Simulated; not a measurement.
W III, 72 electrons, occupied as [Kr] 4d10 4f14 5s2 5p5 5d4 6p1 (not the ground configuration). Method: Dirac Kohn-Sham, LDA (Slater exchange, Perdew-Wang correlation), spin-unpolarised, spherical densities, finite nucleus; open shells are shared between the two j in proportion to 2j + 1; Fermi nuclear charge, rms radius 5.3658 fm; computed with a radial shooting solver on a logarithmic mesh with Libxc functionals.

Radial electron density D(r) = 4 pi r^2 rho(r):

r (bohr)  D(r) (e/bohr)
0.002302          26.33
0.003145          39.31
0.004262          55.59
0.005776          74.22
0.007891          92.23
0.01069           103.3
0.01449           103.8
0.0198            95.99
0.02683           93.70
0.03666           110.0
0.04968           132.2
0.06733           129.5
0.09199           107.1
0.1247            112.9
0.169             122.2
0.2308            83.23
0.3128            64.57
0.424             75.78
0.5792            52.33
0.785             25.41
1.064             15.30
1.453             8.210
1.97              3.241
2.67              1.231
3.647            0.4582
4.943            0.1088
6.699          0.009850
9.152         0.0002001

D(r) has 4 maxima, at r = 0.0125, 0.0565, 0.157, 0.417 bohr, and minima at 0.0244, 0.102, 0.296 bohr, inside which lie 2.02, 11.14, 29.93 electrons.

Time and hardware: the calculation behind this took 0.17 s (wall time) on one thread (processor not recorded).
